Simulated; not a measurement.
Isolated molecules relaxed with PBE0-D4/def2-TZVP; ΔE leaves out vibrations. CCSD(T)/CBS is the MP2 limit (def2-TZVPP, def2-QZVPP) plus CCSD(T) − MP2 in def2-TZVPP, frozen cores. DFT in def2-TZVPP. B3LYP here is the variant with VWN-RPA as its local correlation; programs differ in this. Each species was taken in one conformer, which may not be the lowest.

`C#CC([SiH3])[SiH3]` + `O[SiH2]S` → `[SiH3]O[SiH2]S` + `C#CC[SiH3]`  (ligand exchange at the Si–C bond)

(1) Is it downhill or uphill in electronic energy at CCSD(T)/CBS, and by how much? (An estimate is asked.)

(2) What do these levels give: PBE-D4, r2SCAN-D4, B3LYP-D4, ωB97X-V, ωB97M-V, PBE, B3LYP, CCSD/def2-TZVPP, CCSD(T)/def2-TZVPP, MP2/def2-QZVPP, MP2/CBS(def2), CCSD/CBS(def2)? (An estimate is asked.)

Largest T1 diagnostic among the species: 0.012.

Answers

(1) The calculation gave: Downhill: ΔE = -23.4 kcal/mol.

(2) Computed: PBE-D4 -19.9, r2SCAN-D4 -22.9, B3LYP-D4 -24.2, ωB97X-V -23.6, ωB97M-V -23.2, PBE -20.5, B3LYP -25.2, CCSD/def2-TZVPP -24.4, CCSD(T)/def2-TZVPP -23.3, MP2/def2-QZVPP -23.0, MP2/CBS(def2) -22.9, CCSD/CBS(def2) -24.5 kcal/mol.

The D4 term adds +1.0 kcal/mol with B3LYP and +0.5 kcal/mol with PBE0; it sums over pairs of atoms, weighted by their polarisabilities, and B3LYP, whose exchange is more repulsive, gets the larger term. From PBE to PBE0 (25 % exact exchange), in def2-TZVPP and without D4, ΔE moves by −1.3 kcal/mol.

Wall times of runs on species here (7 to 13 atoms): PBE-D4/def2-TZVPP single point (4 runs), 2.1 to 3.9 s each; B3LYP-D4/def2-TZVPP single point (4 runs), 3.6 to 7 s each; MP2/def2-QZVPP single point (4 runs), 16 to 31 s each; CCSD(T)/def2-TZVPP single point (4 runs), 49 s to 4.1 min each. They ran on 2 to 4 threads of various AMD EPYC, Arm Neoverse and Intel Xeon processors. The hosts were shared with other jobs. The program was a development build.
